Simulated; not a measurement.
Worked example: Si(CH3)2(SiH3)Cl + SnCl2 → Si(CH3)(SiH3)Cl2 + Sn(CH3)Cl

Gas-phase species: Si(CH3)2(SiH3)Cl, singlet; SnCl2 `[Cl][Sn][Cl]`, singlet; Si(CH3)(SiH3)Cl2, singlet; Sn(CH3)Cl, singlet. The partners trade CH3 for Cl: Si–CH3 and Sn–Cl bonds give way to Si–Cl and Sn–CH3.

Shapes, held fixed at every level: PBE0-D4/def2-TZVP. Programs: an electronic-structure code. Electronic energies: no zero-point or thermal term.

At CCSD(T)/def2-TZVPP; 1 Eh = 2625.50 kJ/mol:

```
         species   energy (Eh)
Si(CH3)2(SiH3)Cl  -1119.390235
           SnCl2  -1133.220282
Si(CH3)(SiH3)Cl2  -1539.320908
       Sn(CH3)Cl   -713.267540
```

**Question.** Work out ΔE of the reaction at this level.

**Answer.** 
1. Products less reactants: (-1539.320908) + (-713.267540) − [(-1119.390235) + (-1133.220282)] = 0.022069 Eh = +57.9 kJ/mol.

Other levels give +57.4 (MP2/def2-TZVPP) to +69.3 kJ/mol (B3LYP-D4/def2-TZVPP). No measured value is set beside it here. For atoms past krypton def2 sets carry core potentials with scalar relativity. Outer-core shells of Sn are correlated, in sets that cover them unevenly.

Time and hardware: 23 timed runs behind this (inputs of 3 to 14 atoms) took 1.8 s to 3.5 min of wall time each (median 6.5 s), on 2 to 4 threads of AMD EPYC 7R13 or Arm Neoverse V2 (where recorded), plus one NVIDIA H100 GPU for 5 of the runs. Some hosts and some GPUs were shared, and the program was a development build.
